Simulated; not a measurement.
Values are calculated unless marked as measured or tabulated.
Initial-state core-level shifts of the seaborgium ion Sg3+ when its valence configuration changes from [Rn] 5f14 6d3. Code: a radial shooting solver on a logarithmic mesh with Libxc functionals. Model: Dirac Kohn-Sham, PBE, spin-unpolarised, spherical densities, finite nucleus; open shells fill j = l - 1/2 first; Fermi nuclear charge, rms radius 5.97 fm (estimated from 0.836 A^(1/3) + 0.57 fm). Shifts are changes of the shell-averaged eigenvalues in eV (positive: less bound); the change of the density at the nucleus, which sets a Mossbauer isomer shift, is in e/bohr^3, on a base of 2.052e+07.

| valence | 1s | 2s | 4f | 5p | density at nucleus |
|---|---|---|---|---|---|
| 5f13 6d3 7s1 | -9.219 | -9.760 | -10.239 | -9.640 | +1627 |
| 5f14 6d2 7s1 | -2.348 | -2.476 | -2.411 | -2.409 | +1139 |
| 5f14 6d2 7p1 | -3.378 | -3.509 | -3.453 | -3.447 | +214 |
| 5f14 6d1 7p2 | -6.823 | -7.099 | -6.973 | -6.955 | +463 |
| 5f14 6d2.5 7p0.5 | -1.679 | -1.743 | -1.716 | -1.714 | +102 |
| 5f13 6d2 7s2 | -11.751 | -12.437 | -12.834 | -12.218 | +2922 |
| 5f13 6d3 7p1 | -10.231 | -10.774 | -11.265 | -10.662 | +657 |
| 5f14 6d1 7s2 | -4.790 | -5.056 | -4.914 | -4.904 | +2372 |
| 5f13 6d4 | -6.776 | -7.181 | -7.730 | -7.143 | +430 |

Run times: 10 timed runs behind this took 0.22 to 0.24 s of wall time each (median 0.23 s), on one thread (processor not recorded).
